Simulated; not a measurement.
Program: an electronic-structure code.

Input:

```yaml
crystal:
  periodic: [false, false, false]
  atoms:
    - { symbol: B, position_ang: [-0.122391, -0.887481, 0.310849] }
    - { symbol: Br, position_ang: [1.744917, -1.44433, 0.20195] }
    - { symbol: O, position_ang: [-0.961992, -1.321206, -0.630858] }
    - { symbol: O, position_ang: [-0.536442, -0.09557, 1.311881] }
    - { symbol: H, position_ang: [1.072794, 2.080515, -1.439368] }
    - { symbol: H, position_ang: [0.526327, 2.513406, -1.168595] }
    - { symbol: H, position_ang: [-1.848728, -1.008923, -0.519088] }
    - { symbol: H, position_ang: [0.125514, 0.163688, 1.933328] }
basis:
  gaussian: { orbitals: def2-SVP }
hamiltonian:
  xc: hf
neb:
  order_check: false
  images: 5
  f_tol: 0.03
  max_iterations: 8
  max_displacement: 0.5
  optimiser: fire
  final_atoms:
    - { symbol: B, position_ang: [-0.3758813, 0.43318474, 0.66527091] }
    - { symbol: Br, position_ang: [2.44139542, -0.69961224, -2.74965352] }
    - { symbol: O, position_ang: [-0.17343376, -0.49372695, -0.29864411] }
    - { symbol: O, position_ang: [-1.38327475, 0.25052097, 1.5428385] }
    - { symbol: H, position_ang: [1.40844771, -0.59163154, -1.79155066] }
    - { symbol: H, position_ang: [0.34758579, 1.38766429, 0.70194398] }
    - { symbol: H, position_ang: [-0.78651012, -1.21448755, -0.26217748] }
    - { symbol: H, position_ang: [-1.47832999, 0.92818728, 2.19207139] }
  initial_path: idpp
  relax_end_points: true
```

Launched with:

```bash
$ dft run input.yaml --threads 2 --pin off --max-ram 3072MiB --backend cpu --events-out ev --progress --plain --runs-dir out
```

What happens when this is run?

The input was rejected before any iteration.

```
Error: invalid value for `basis.gaussian`: such a run doesn't read neb.relax_end_points; remove what it names
```

Cost: the run behind this (8 atoms in its input) lasted 0.02 s of wall time on 2 threads of AMD EPYC 9R45 (Zen 5). The host was shared, and the program was a development build.
